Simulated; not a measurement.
Reactions of C3H5FSi, SMILES `FC1C=C1[SiH3]`.

Gas-phase electronic energies from the program, PBE0-D4/def2-TZVP geometries. CBS: MP2 limit from def2 TZ/QZ plus the TZ coupled-cluster correction, frozen cores. This one scheme is used for every species. Double bonds are as drawn, so ΔE can hold a change between cis and trans. Functionals use def2-TZVPP. B3LYP here is the variant with VWN-RPA as its local correlation; programs differ in this. def2 core potentials past Kr. For Br, In outer-core shells are correlated without core-valence functions, which leaves a few kJ/mol of doubt a bond. Scalar relativity is left out up to krypton. One conformer a species, not always the lowest. Close contacts that the SMILES don't draw, and that count in the energies: Br···B 2.47 Å in `CBCBr`; Br···B 2.29 Å in `[SiH3]BCBr`.

```tsv
reaction	HF/CBS(def2) (eV)	B3LYP-D4 (eV)	CCSD(T)/CBS(def2) (eV)
`FC1C=C1[SiH3]` + `C#CF` → `FC#C[SiH3]` + `FC1C=C1`	-0.26	-0.20	-0.22
`FC1C=C1[SiH3]` + `CB(C)N` → `CB(C)N[SiH3]` + `FC1C=C1`	-0.22	-0.15	-0.18
`FC1C=C1[SiH3]` + HBr → `[SiH3]C1=CC1Br` + H–F	0.02	-0.15	-0.25
`FC1C=C1[SiH3]` + `C/C=N/C` → `C/N=C\[SiH3]` + `CC1=CC1F`	0.51	0.39	0.42
`FC1C=C1[SiH3]` + `[OH][In]([SH])[Cl]` → `[SiH3][O][In]([SH])[Cl]` + `FC1C=C1`	-1.03	-0.78	-0.82
`FC1C=C1[SiH3]` + `BN(C)[SiH2]C` → `BN([SiH3])[SiH2]C` + `CC1=CC1F`	-0.90	-0.80	-0.81
`FC1C=C1[SiH3]` + `[OH][Al]([OH])[Br]` → `[OH][Al]([Br])[O][SiH3]` + `FC1C=C1`	-1.12	-0.87	-0.88
`FC1C=C1[SiH3]` + H₂S → `FC1C=C1S` + SiH₄	0.56	0.42	0.51
`FC1C=C1[SiH3]` + `O[Si]O[SiH3]` → `[SiH3]O[Si]O[SiH3]` + `FC1C=C1`	-0.97	-0.76	-0.75
`FC1C=C1[SiH3]` + `CBCBr` → `[SiH3]BCBr` + `CC1=CC1F`	0.74	0.58	0.58
```

Largest T1 diagnostic: 0.015, for `[OH][In]([SH])[Cl]`.

Wall times of runs on species here (2 to 15 atoms): PBE0-D4/def2-TZVPP single point (25 runs), 0.15 to 7 s each on 2 to 4 threads, plus one NVIDIA H100 GPU for one of the runs; PBE0-D4/def2-TZVP vibrational analysis (20 runs), 1.2 s to 4.8 min each on 2 to 4 threads, plus one NVIDIA H100 GPU for one of the runs. They ran on various AMD EPYC, Arm Neoverse and Intel Xeon processors (where recorded). Some hosts and some GPUs were shared, and the program was a development build.
